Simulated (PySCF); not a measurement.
Does the answer move with the share of exact exchange?

Compound: CH6O2SeSi.
SMILES: `CO[Si@@H](O)[SeH]`

Torsions of this conformer, `[CH3:1][O:2][Si@@H:3]([OH:4])[SeH:5]`: C1–O2–Si3–O4 177°, H–O4–Si3–O2 68°, H–Se5–Si3–O2 169°.

PySCF, pcSseg-2 basis, density fitting, gas phase, PBE0-D3(BJ)/def2-SVP geometry. One functional is left out:

```
functional  exact exchange (%)  HOMO energy (eV)  LUMO energy (eV)  dipole moment (D)
     B97-D                   0             -6.02             -0.91              0.731
      BLYP                   0             -5.90             -0.94              0.792
      BP86                   0             -6.17             -1.04              0.733
       LDA                   0             -6.22             -1.17              0.745
      OPBE                   0             -6.06             -0.80              0.644
       PBE                   0             -6.07             -1.00              0.730
     B3LYP                  20             -6.99             -0.43              0.826
     B97-2                  21             -6.98             -0.17              0.771
      PBE0                  25             -7.24             -0.16              0.774
 BHandHLYP                  50             -8.24              0.60              0.878
```

Task: Predict the row of mPW1PW91 (25 % exact exchange) by straight lines through the other rows, and check it.

Result: 
```
         property   line  computed  computed − line  PBE0 (25 %), for comparison
 HOMO energy (eV)  -7.18     -7.25            -0.07                        -7.24
 LUMO energy (eV)  -0.17     -0.15            +0.02                        -0.16
dipole moment (D)  0.801     0.783           -0.018                        0.774
```

Task: Which of these properties follows the share of exact exchange most closely, and which least?

Result: Most closely the HOMO energy, least the dipole moment; the correlations over the tabulated rows are HOMO energy -0.993, LUMO energy 0.981, dipole moment 0.778. The HOMO energy moves by -0.439 eV for every 10 %. Functionals with the same share still differ in their other parts: at 0 % BLYP and LDA differ by 0.32 eV in it.

Time and hardware: 11 timed runs behind this (inputs of 11 atoms) took 39 to 58 s of wall time each (median 48 s), on one thread of Arm Neoverse V1. Of these: B3LYP/pcSseg-2 NMR shielding, 39 s; mPW1PW91/pcSseg-2 NMR shielding, 41 s; PBE0/pcSseg-2 NMR shielding, 47 s; B97-D/pcSseg-2 NMR shielding, 53 s; BLYP/pcSseg-2 NMR shielding, 55 s; BP86/pcSseg-2 NMR shielding, 58 s. The times give a sense of scale, and aren't a controlled comparison. The hosts were shared, so the times are rough.
